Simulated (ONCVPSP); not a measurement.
# Pseudopotentials across the periodic table

Generated with ld1.x 7.5 (TM, RRKJ, ultrasoft, PAW), atompaw 4.2 or ONCVPSP 4.0.1. The cutoff is in Ry: for ld1.x and atompaw files where the sum of valence levels is converged to 10 mRy in a Bessel basis, for ONCV files where the hardest occupied wave has 1 mHa per electron of residual kinetic energy. The error is the largest all-electron minus pseudo excitation energy over each file’s own test configurations (ionisations up to +4, promotions, holes and added fractions of an electron), all of which were solved. The labels leave out finer settings (local radius, basis sizes, second energies), which also bear on the numbers. Spin-polarised tests are not counted. The rows are a selection from randomly drawn settings: files with unsolved tests, undetermined cutoffs or missed reference levels are left out.

A true bound ghost makes a file unfit for plane-wave use even where its test errors are small: the radial tests pick states by their node count and pass the ghost by.

```tsv
element	potential	cutoff (Ry)	largest error (meV)	bound ghosts
N	ONCV, PBE, scalar-relativistic, rc 0.95/1.50/1.20 (spd), local smoothed, core correction yes, reference 2s1.75 2p3.25, qcut 7.8/7.7/8.5, projectors 2/3/1	54	+205	none
O	ONCV, PBEsol, scalar-relativistic, rc 0.75/1.80/1.45 (spd), local smoothed, core correction yes, reference 2s2 2p4, qcut 9.6/8.8/5.7, projectors 2/1/2	80	+1284	none
Cr	ONCV, PBEsol, scalar-relativistic, rc 3.25/3.85/2.15 (spd), local smoothed, core correction no, reference 3d5 4p1, qcut 2.3/2.1/5.7, projectors 2/1/2	34	+127	none
Sr	ONCV, PBE, scalar-relativistic, rc 1.80/2.25/1.80/2.10 (spdf), local d, core correction yes, reference 4s2 4p6 5s2, qcut 5.1/6.9/5.5/5.7, projectors 3/2/0/1	22	-2.9	none
Cd	ONCV, PBE, scalar-relativistic, rc 1.65/1.05/1.50 (spd), local smoothed, core correction yes, reference 4s2 4p6 4d10 5s2, qcut 8.6/7.6/11.6, projectors 2/3/2	173	-13	none
In	ONCV, PBE, scalar-relativistic, rc 1.35/1.20/1.70 (spd), local smoothed, core correction yes, reference 4s2 4p6 4d10 5s1.5, qcut 7.4/11.9/9.1, projectors 2/2/1	96	-20	none
Nd	ONCV, LDA (Perdew-Wang 92), scalar-relativistic, rc 2.10/2.00/2.25 (spd), local smoothed, core correction yes, reference 5s2 5p6 5d1 6s2, qcut 5.3/7.2/3.8, projectors 3/2/1	32	-43	none
Lu	ONCV, LDA (Perdew-Wang 92), fully relativistic, rc 2.15/1.30/2.20/1.10 (spdf), local smoothed, core correction yes, reference 4f13 5s2 5p6 5d2 6s2, qcut 5.1/6.2/5.9/15.7, projectors 2/2/2/1	210	+87	s
U	ONCV, PBE, scalar-relativistic, rc 2.45/3.25/3.15/1.40 (spdf), local smoothed, core correction yes, reference 5f3 6s2 6p6 6d1 7s1.5 7p0.5, qcut 5.7/3.8/3.6/8.4, projectors 2/2/1/2	171	-8.5	s
```

**Question.** Fill in the row for Os: ONCV, LDA (Perdew-Zunger), scalar-relativistic, rc 1.50/1.65/2.30 (spd), local smoothed, core correction yes, reference 5s2 5p6 5d6 6s2, qcut 9.3/6.7/7.6, projectors 2/2/1.

**Answer.** cutoff 58 Ry, largest error -10 meV, bound ghosts: none.

Timing: 10 timed runs behind this needed 3.3 to 11 s of wall time each (median 4.5 s), on one thread (processor not recorded).
